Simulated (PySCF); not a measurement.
Structure problem from calculated spectra and properties.

Formula: C7H13FOSi.

| Property | Result |
| --- | --- |
| Dipole | 4.00 D [PBE0/pcSseg-1] |
| 1H NMR | chemical shifts (computed TMS as zero) by class: 4.30 (3 H), 4.12 (1 H), 2.02 (3 H), 1.08 (6 H) ppm [GIAO PBE0/pcSseg-1] |
| NMR, other nuclei | isotropic shieldings of nuclei other than C and H, by class: -110 (1 O), 102 (1 F), 430 (1 Si) ppm [GIAO PBE0/pcSseg-1] |
| Rotational structure | rotational constants A, B, C: 1.454, 0.826, 0.619 GHz [GFN2-xTB] |
| 13C NMR | chemical shifts (computed TMS as zero) by class: 194.2 (1 C), 167.7 (1 C), 120.0 (1 C), 37.4 (1 C), 21.7 (2 C), 18.9 (1 C) ppm [GIAO PBE0/pcSseg-1] |

The electronic properties come from PySCF, for the isolated species, density fitting. Levels stand in brackets. One conformer (not necessarily the lowest) at the GFN2-xTB geometry, without solvent, vibrations or thermal averaging. GFN2-xTB frequencies show an imaginary mode (53i cm⁻¹), so this geometry is no minimum at that level. Each NMR value is the plain mean over a class of atoms that symmetry, rotation or inversion makes alike.

**Question.** What is the compound? Reason from the data.

**Answer.** Numbering: `[CH3:1]/[C:2](=[C:3](\[SiH3:4])[C:5](=[O:6])[F:7])[CH:8]([CH3:9])[CH3:10]`. Its formula, C7H13FOSi, gives 2 degrees of unsaturation: 0 rings and 2 π bonds in the structure found. 7 carbons fall into 6 classes; from least to most shielded: fully substituted alkene carbon [C2] (194.2 ppm), acyl halide carbon [C5] (167.7 ppm), fully substituted alkene carbon [C3] (120.0 ppm), allylic carbon [C8] (37.4 ppm), methyl carbon [C9/C10] (21.7 ppm, 2 C), allylic carbon [C1] (18.9 ppm). Hydrogen classes from least to most shielded: 3 H on an SiH3 silicon, Si4 (4.30 ppm), 1 H on an allylic carbon, C8 (4.12 ppm), 3 H on an allylic carbon, C1 (2.02 ppm), 6 H on 2 methyl carbons, C9/C10 (1.08 ppm). The other shieldings belong to: -110 ppm, carbonyl oxygen [O6]; 102 ppm, acyl fluorine [F7]; 430 ppm, SiH3 silicon [Si4]. The optimised geometry has point group C1 and is an asymmetric top. Structure: `C/C(=C(\[SiH3])C(=O)F)C(C)C`. Computed isomers that give other values at the same levels: `C[C@@H]1C[C@]12COC[C@@H](F)[SiH2]2` (13C chemical shifts (computed TMS as zero) by class: 83.8 (1 C), 75.7 (1 C), 75.4 (1 C), 21.6 (1 C), 15.9 (1 C), 15.6 (1 C), 10.8 (1 C) ppm); `C=C(C)/C=C(\CCF)[SiH2]O` (13C chemical shifts (computed TMS as zero) by class: 150.4 (1 C), 150.1 (1 C), 146.9 (1 C), 120.9 (1 C), 92.1 (1 C), 36.7 (1 C), 27.3 (1 C) ppm); `C=C[C@@]1([C@@H](F)OC)CC[SiH2]1` (13C chemical shifts (computed TMS as zero) by class: 152.2 (1 C), 122.5 (1 C), 119.6 (1 C), 58.3 (1 C), 48.5 (1 C), 29.9 (1 C), 4.4 (1 C) ppm). The assignments are read from this structure; whether some other isomer fits the data as well wasn't checked.

Conformer computed: `[CH3:1]/[C:2](=[C:3](\[SiH3:4])[C:5](=[O:6])[F:7])[CH:8]([CH3:9])[CH3:10]`: C2–C3–C5–O6 -36°, C1–C2–C8–C9 -65°.

Run times: 4 timed runs behind this (PBE0/pcSseg-1 NMR shielding; inputs of 23 atoms) took 49 s to 3.5 min of wall time each, on one thread of various Arm Neoverse and Intel Xeon processors (where recorded). Some hosts were shared with other jobs.
